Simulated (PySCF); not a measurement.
H2AlCl2FO (SMILES O.[F][Al]([Cl])[Cl]), singlet, geometry from GFN2-xTB (such geometries of metal compounds can be far from the true shape); HF/6-31G, polarisability run with PySCF.

The PySCF input:
```python
from pyscf import gto, scf
from pyscf.prop import polarizability

mol = gto.M(
    atom='''
Al    0.256416   -0.006235   -0.024604
F     1.737761   -0.779343   -0.065652
Cl   -0.168029    0.998818    1.699763
Cl   -0.521087    0.501911   -1.841450
O    -0.729881   -1.733151    0.316282
H    -0.648958   -2.161101    1.175485
H    -0.770283   -2.390933   -0.386342
''',
    basis='6-31g',
    charge=0,
    spin=0,
    verbose=4,
)

mf = scf.RHF(mol)
mf.kernel()
alpha = mf.Polarizability().polarizability()[2, 2]
print('alpha_zz =', alpha)
```

The log (banner, timings and long lists left out):

```
site-packages/pyscf/prop/efg/rhf.py:45: UserWarning: Module EFG is under testing
  warnings.warn('Module EFG is under testing')
site-packages/pyscf/prop/efg/dhf.py:30: UserWarning: Module EFG is under testing
  warnings.warn('Module EFG is under testing')
site-packages/pyscf/prop/zfs/uhf.py:40: UserWarning: Module ZFS is under testing
  warnings.warn('Module ZFS is under testing')
site-packages/pyscf/prop/gtensor/uhf.py:43: UserWarning: Module g-tensor is under testing
  warnings.warn('Module g-tensor is under testing')
site-packages/pyscf/prop/gtensor/uks.py:41: UserWarning: Module g-tensor is under testing
  warnings.warn('Module g-tensor is under testing')
site-packages/pyscf/prop/hfc/uks.py:35: UserWarning: Module HFC is under testing
  warnings.warn('Module HFC is under testing')
site-packages/pyscf/prop/magnetizability/rhf.py:39: UserWarning: Module magnetizability is under testing
  warnings.warn('Module magnetizability is under testing')
site-packages/pyscf/prop/magnetizability/uhf.py:37: UserWarning: Module magnetizability is under testing
  warnings.warn('Module magnetizability is under testing')
site-packages/pyscf/prop/magnetizability/rks.py:37: UserWarning: Module magnetizability is under testing
  warnings.warn('Module magnetizability is under testing')
site-packages/pyscf/prop/magnetizability/uks.py:39: UserWarning: Module magnetizability is under testing
  warnings.warn('Module magnetizability is under testing')
site-packages/pyscf/prop/polarizability/uhf.py:34: UserWarning: Module polarizability is under testing
  warnings.warn('Module polarizability is under testing')
site-packages/pyscf/prop/polarizability/rks.py:29: UserWarning: Module polarizability is under testing
  warnings.warn('Module polarizability is under testing')
site-packages/pyscf/prop/polarizability/uks.py:29: UserWarning: Module polarizability is under testing
  warnings.warn('Module polarizability is under testing')
PySCF version 2.14.0

[INPUT] verbose = 4
[INPUT] num. atoms = 7
[INPUT] num. electrons = 66
[INPUT] charge = 0
[INPUT] spin (= nelec alpha-beta = 2S) = 0
[INPUT] symmetry False subgroup None
[INPUT] Mole.unit = angstrom
[INPUT] Symbol           X                Y                Z      unit          X                Y                Z       unit  Magmom
[INPUT]  1 Al     0.256416000000  -0.006235000000  -0.024604000000 AA    0.484556013956  -0.011782442387  -0.046494821569 Bohr   0.0
[INPUT]  2 F      1.737761000000  -0.779343000000  -0.065652000000 AA    3.283892359950  -1.472744827097  -0.124064299530 Bohr   0.0
[INPUT]  3 Cl    -0.168029000000   0.998818000000   1.699763000000 AA   -0.317528790985   1.887492468286   3.212086546669 Bohr   0.0
[INPUT]  4 Cl    -0.521087000000   0.501911000000  -1.841450000000 AA   -0.984711717071   0.948474328907  -3.479836172080 Bohr   0.0
[INPUT]  5 O     -0.729881000000  -1.733151000000   0.316282000000 AA   -1.379275193524  -3.275180722516   0.597686358130 Bohr   0.0
[INPUT]  6 H     -0.648958000000  -2.161101000000   1.175485000000 AA   -1.226352886345  -4.083889017524   2.221344713534 Bohr   0.0
[INPUT]  7 H     -0.770283000000  -2.390933000000  -0.386342000000 AA   -1.455623908408  -4.518208552185  -0.730080570417 Bohr   0.0

nuclear repulsion = 360.986589017886
number of shells = 35
number of NR pGTOs = 190
number of NR cGTOs = 61
basis = 6-31g
ecp = {}

******** <class 'pyscf.scf.hf.RHF'> ********
method = RHF
initial guess = minao
damping factor = 0
level_shift factor = 0
DIIS = <class 'pyscf.scf.diis.CDIIS'>
diis_start_cycle = 1
diis_space = 8
diis_damp = 0
SCF conv_tol = 1e-09
SCF conv_tol_grad = None
SCF max_cycles = 50
direct_scf = True
direct_scf_tol = 1e-13
Set gradient conv threshold to 3.16228e-05
Initial guess from minao.
init E= -1336.78345893239
  HOMO = -0.457760517625235  LUMO = 0.0198443525584628  gap/eV = 12.99629
cycle= 1 E= -1336.38500444713  delta_E= 0.398  |g|= 0.597  |ddm|= 2.24
  HOMO = -0.445417728453687  LUMO = 0.0836726446604104  gap/eV = 14.39728
cycle= 2 E= -1336.45135905786  delta_E= -0.0664  |g|= 0.327  |ddm|= 0.889
  HOMO = -0.46051813386488  LUMO = 0.0869422793377463  gap/eV = 14.89716
cycle= 3 E= -1336.46817693214  delta_E= -0.0168  |g|= 0.0394  |ddm|= 0.227
  HOMO = -0.464741644259624  LUMO = 0.0930443068326601  gap/eV = 15.17813
cycle= 4 E= -1336.4686382688  delta_E= -0.000461  |g|= 0.00907  |ddm|= 0.0562
  HOMO = -0.462277330234269  LUMO = 0.0935438166240417  gap/eV = 15.12466
cycle= 5 E= -1336.46866612146  delta_E= -2.79e-05  |g|= 0.00212  |ddm|= 0.0148
  HOMO = -0.462525058657774  LUMO = 0.0933070215509666  gap/eV = 15.12496
cycle= 6 E= -1336.46866819963  delta_E= -2.08e-06  |g|= 0.00081  |ddm|= 0.00376
  HOMO = -0.46258727517283  LUMO = 0.0933515232420792  gap/eV = 15.12787
cycle= 7 E= -1336.46866842399  delta_E= -2.24e-07  |g|= 0.000205  |ddm|= 0.001
  HOMO = -0.462550746691755  LUMO = 0.0933559426369803  gap/eV = 15.12699
cycle= 8 E= -1336.46866844586  delta_E= -2.19e-08  |g|= 3.43e-05  |ddm|= 0.000397
  HOMO = -0.462551959873375  LUMO = 0.0933560987578863  gap/eV = 15.12703
cycle= 9 E= -1336.4686684467  delta_E= -8.38e-10  |g|= 6.11e-06  |ddm|= 9.87e-05
  HOMO = -0.46255162833311  LUMO = 0.0933561664925171  gap/eV = 15.12702
Extra cycle  E= -1336.46866844671  delta_E= -1.27e-11  |g|= 2.59e-06  |ddm|= 1.07e-05
converged SCF energy = -1336.46866844671
Isotropic polarizability 29.8603199285
Polarizability anisotropy 17.6170209112
alpha_zz = 41.426624020041906
```
